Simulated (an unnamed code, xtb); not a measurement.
One start, two levels: GeF2(CH3)2, start shape: square pyramidal with the centre at the apex.

```xyz
11

Ge     0.8169     0.0018     0.7828
C      0.4809     0.7359    -0.9183
H      0.6808     1.8072    -0.8982
H      1.1285     0.2598    -1.6545
H     -0.5614     0.5664    -1.1884
C     -1.0495    -0.2255     0.6810
H     -1.2857    -0.9543    -0.0944
H     -1.4255    -0.5817     1.6401
H     -1.5194     0.7275     0.4384
F      0.6761    -1.6028     1.3279
F      2.0582    -0.7345    -0.1164
```
Charge 0, spin multiplicity 1.

With GFN2-xTB in xtb 6.7.1 the first stationary point (minimum) lies 116.9 kcal/mol below the start; the intended bonds are there, in a shape that is four-coordinate with largest angles of 129° and 106°; point group C2 (close to C2v, with the methyl groups slightly twisted).

What does PBE0/def2-TZVP, restricted (unnamed code) give from the same start?

The same connectivity: the first stationary point (minimum) lies 156.1 kcal/mol below the start; the intended bonds are there, in a shape that is four-coordinate with largest angles of 121° and 108°; point group C2v.
Distances (Å): Ge1–C2 1.927, Ge1–C6 1.927, Ge1–F10 1.737, Ge1–F11 1.737, C2–H3 1.091, C2–H4 1.090, C2–H5 1.091, C6–H7 1.091, C6–H8 1.090, C6–H9 1.091; angles (°): C2–Ge1–C6 121.5, C2–Ge1–F10 107.6, C2–Ge1–F11 107.6, C6–Ge1–F10 107.6, C6–Ge1–F11 107.6, F10–Ge1–F11 103.6, Ge1–C2–H3 110.3, Ge1–C2–H4 108.9, Ge1–C2–H5 110.3, H3–C2–H4 109.1, H3–C2–H5 109.2, H4–C2–H5 109.1, Ge1–C6–H7 110.3, Ge1–C6–H8 108.9 (the first ones only).  Bonds are judged by distance (1.2 times the sum of covalent radii, 1.32 for bridging hydrogen, 1.5 where pieces are held stiffly; atoms across a flat four-ring of two O, N, S or halogen bridges, and doubly bridged s-block atoms, are not joined).
